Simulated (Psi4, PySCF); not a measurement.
Input for PySCF:
```python
from pyscf import gto, scf, dft

mol = gto.M(
    atom='''
C     0.67175105   -0.09177650    0.01549365
C    -0.55011152    0.07515777   -0.01268809
H     1.73358218   -0.23684682    0.03998434
H    -1.11487650    1.01897035   -0.05483287
H    -1.34854289   -0.68241113   -0.00198485
''',
    basis='6-31g**',
    charge=1,
    verbose=4,
)

mf = dft.RKS(mol)
mf.xc = 'pbe0'
mf.grids.atom_grid = (99, 590)
mf.grids.prune = None
mf.kernel()
```

Convert this to an input for Psi4.

Several could match; the one computed here: 
```
memory 2 GB

molecule {
1 1
  C     0.67175105   -0.09177650    0.01549365
  C    -0.55011152    0.07515777   -0.01268809
  H     1.73358218   -0.23684682    0.03998434
  H    -1.11487650    1.01897035   -0.05483287
  H    -1.34854289   -0.68241113   -0.00198485
}

set basis 6-31g**
set scf_type pk
set puream true
set d_convergence 1e-8
set dft_radial_points 99
set dft_spherical_points 590

energy('pbe0')
print_variables()
```

Both were run: PySCF gave -77.479187 Eh and Psi4 -77.479187 Eh, 0.000 mEh apart.
